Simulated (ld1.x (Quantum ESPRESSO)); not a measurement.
## calcium (Ca): TM pseudisation with PBE, scalar-relativistic reference atom.

- Element: Ca
- Generator: ld1.x (Quantum ESPRESSO) 7.5
- Type: norm-conserving Troullier–Martins (Kleinman–Bylander form)
- Functional: PBE
- Relativity: scalar-relativistic
- Frozen core: [Ar]
- Valence charge: 2
- Reference configuration: 3d0 4s0.5 4p0 (charge +1.5)
- Partial waves: 4s (bound): rc 2.75 bohr; 4p (bound, empty): rc 3.15 bohr; 3d (bound, empty): rc 2.60 bohr
- Local potential: the d channel
- Core correction: none

(1) Estimate the cutoffs (Ry, on a coarse ladder) from which the occupation-weighted sum of valence levels, in a spherical-Bessel basis at the reference potential, stays within 10 and 1 mRy of its value at 400 Ry.

(2) Does the potential have ghost states?

(3) Tests: 3d0 4s2 4p0; 3d0 4s1 4p0; 3d0 4s1.5 4p0; 3d0 4s0 4p1; 3d0 4s1 4p1; 3d1 4s0 4p0; 3d1 4s1 4p0. Which has the largest error in its energy relative to the reference configuration, and how large is it?

Answers

(1) 6 Ry and 10 Ry. The cutoffs count occupied waves only; the empty 3d level needs 30 Ry at the loose tolerance.

(2) Ghost states, extra bound levels that the all-electron valence spectrum of the same l lacks: s at -64.7 eV, p at -20.1 eV. A true bound ghost makes a file unfit for plane-wave use.

(3) 3d1 4s0 4p0, with +2169 meV (all-electron minus pseudo) on -3.80 eV.

Time and hardware: the calculation behind this took 1.6 s of wall time on one thread (processor not recorded).
